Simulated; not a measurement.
Saddle point of C4H9AlCl2O, singlet (CH₃AlCl₂ ([CH3][Al]([Cl])[Cl]) + C₃H₆O (CC(C)=O) → C₄H₉AlCl₂O ([CH3][C]([CH3])([CH3])[O][Al]([Cl])[Cl]); bonds formed: C2–C6; dative contacts that become bonds: Al1–O5; bonds broken: Al1–C2), PBE0-D4/def2-TZVP structure:

```
17
angstrom
Al -1.7600 0.4629 -0.5208
C -0.7034 -1.2874 -0.2364
Cl -2.0603 0.7817 -2.5848
Cl -3.4606 0.3506 0.7089
O -0.4882 1.5263 0.1388
C 0.4033 0.5761 0.2139
C 1.4319 0.5436 -0.8734
C 0.8265 0.1502 1.5807
H -0.9505 -1.6959 0.7436
H 0.2531 -1.6760 -0.5738
H -1.4275 -1.6954 -0.9671
H 0.9662 0.6203 -1.8558
H 2.0491 1.4381 -0.7285
H 2.0735 -0.3345 -0.8199
H 1.3609 -0.7983 1.5754
H -0.0247 0.1103 2.2581
H 1.5108 0.9275 1.9411
```

Energies are electronic, without zero-point energy. Barriers and step energies count from the start structure reached by relaxing down the imaginary mode; all methods use the PBE0-D4 structures, on which another method's saddle can fall below an end. Basis: def2-TZVPP, with def2-QZVPP for the basis limit; cores frozen in the correlated methods. B3LYP uses VWN-RPA correlation. Extrapolation: Hartree–Fock as exp(−7.88 √X), correlation as X^−2.97.

| method | barrier (eV) | step energy (eV) |
| --- | --- | --- |
| SPW92 | ? | -0.516 |
| PBE-D4 | ? | -0.326 |
| BLYP-D4 | 1.027 | -0.274 |
| r2SCAN-D4 | 0.862 | -0.370 |
| B97M-V | 0.991 | -0.366 |
| PBE0-D4 | 0.949 | -0.415 |
| B3LYP-D4 | 1.078 | -0.347 |
| r2SCAN0-D4 | 0.928 | -0.441 |
| BHLYP-D4 | 1.162 | -0.418 |
| CAM-B3LYP-D4 | 1.130 | -0.426 |
| wB97X-V | ? | -0.454 |
| wB97M-V | 1.027 | -0.418 |
| B2PLYP | 1.094 | -0.432 |
| PBE-QIDH | 0.970 | -0.541 |
| RPA on PBE | 0.943 | -0.572 |
| HF | 1.463 | -0.315 |
| MP2 | 0.962 | -0.639 |
| CCSD | 1.091 | -0.547 |
| CCSD(T) | 1.003 | -0.536 |

Q: Fill in the withheld barriers. (An estimate is asked for; the value comes from the calculation.)

A: By the calculation: SPW92 0.719; PBE-D4 0.888; wB97X-V 1.055 eV. Each is the energy of the saddle less that of the start structure, by the same method.

For comparison, the barrier by CCSD(T) at an estimated basis limit (MP2 extrapolated from triple and quadruple zeta, plus CCSD(T) − MP2 in triple zeta) is 1.013 eV.

The T1 diagnostic stays at or below 0.013.

Labels in which every atom is bracketed show which atoms are joined, not bond orders.

For scale, one of the runs: CCSD(T)/def2-TZVPP, 407 basis functions, launched by `dft run in.yaml --threads 4 --pin off --events-out ev --progress --plain --max-ram 63488MiB --backend cuda --devices 0, --max-vram 37GiB`. Hardware: 4 CPU threads of an AMD EPYC 7R13 and a share of one NVIDIA H100, shared host. Wall time 33 s; peak host memory 0.96 GiB.
